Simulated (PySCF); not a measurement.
Al(Cl)2(Me)(NH3) (CH6AlCl2N), SMILES N.[CH3][Al]([Cl])[Cl] (of its parts, which are bonded in the computed structure), neutral, multiplicity 1. Atoms are numbered in the order given.

```xyz
11

Al     0.1333    -0.3042     0.0000
Cl     0.2914     0.8571     1.7979
Cl     0.2914     0.8571    -1.7979
C      0.8771    -2.1025     0.0000
H      1.9789    -2.0649     0.0000
H      0.5789    -2.6773    -0.8929
H      0.5789    -2.6773     0.8929
N     -1.8960    -0.5122     0.0000
H     -2.2720    -0.0439    -0.8273
H     -2.2720    -0.0439     0.8273
H     -2.2244    -1.4788     0.0000
```

Coordinates come from a PBE0-D3(BJ)/def2-SVP optimisation. The structure was generated by enumeration; whether it is a known compound was not checked.

Two levels are set side by side: PBE/pcSseg-1 (PySCF) and B3LYP/pcSseg-1 (PySCF). GIAO shifts against HCl (³⁵Cl), NH3 (¹⁵N), TMS (¹H), TMS (¹³C) at the same level; non-relativistic, no solvent, atoms listed together averaged. Without spin–orbit terms, shifts of atoms bonded to Cl or Br come out too high at both levels. Differences are taken from unrounded values.

```csv
quantity,PBE
"δ(³⁵Cl) of Cl2, Cl3 (ppm)",14.5
δ(¹³C) of C4 (ppm),-9.0
δ(¹⁵N) of N8 (ppm),52.0
```

Problem. These are the PBE values. What does B3LYP give? (Estimate from the structure and the level; the computed values follow.)

Solution. 
```
quantity                   B3LYP  PBE minus B3LYP
-------------------------  -----  ---------------
δ(³⁵Cl) of Cl2, Cl3 (ppm)   -6.4             20.9
δ(¹³C) of C4 (ppm)          -8.9             -0.1
δ(¹⁵N) of N8 (ppm)          50.1              1.9
```

Rough cost on one machine, each run with all the roots and properties that it gave: B3LYP against PBE within a factor of 2.
